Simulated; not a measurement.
All-electron atom: Ra XIX in [Xe] 4f14 5d2 (the NIST ground configuration). All-electron calculation, Dirac Kohn-Sham, exchange-only PBE, spin-unpolarised, spherical densities, finite nucleus; open shells fill j = l - 1/2 first; Fermi nuclear charge, rms radius 5.7211 fm. Program: a radial shooting solver on a logarithmic mesh with Libxc functionals.

Normalised radial functions P(r) = r R(r) (large component), r in bohr:

```
   r/bohr * 4f5/2, o 5p3/2, + 5d3/2 (the largest magnitude, 1.67, reaches the edge; | marks zero, & curves that meet)
 0.001463                             &
 0.002183                             &
 0.003283                             &
 0.004897                             &o
 0.007364                             &o
  0.01099                             &  o
  0.01652                             *+  o
  0.02465                             * +   o
  0.03706                             *  +  o
  0.05529                             | *o  +
  0.08315                        o    |    *  +
    0.124                    o        |     +    *
   0.1851                         +   o                   *
   0.2783                 +           |            o             *
   0.4151                          +  |   o                   *
   0.6243          o                  |            *  +
   0.9314          o                  |  *               +
    1.401                        o    *      +
    2.089                             &+
```

4f5/2: eigenvalue -636.43 eV, 0 radial nodes, <r> = 0.379 bohr, 90 % of the charge inside 0.589 bohr. 5p3/2: eigenvalue -480.44 eV, 3 radial nodes at r = 0.0659, 0.187, 0.442 bohr, <r> = 0.790 bohr, 90 % of the charge inside 1.11 bohr. 5d3/2: eigenvalue -394.54 eV, 2 radial nodes at r = 0.162, 0.447 bohr, <r> = 0.853 bohr, 90 % of the charge inside 1.22 bohr.

Cost: the calculation behind this took 0.13 s (wall time) on one thread (processor not recorded).
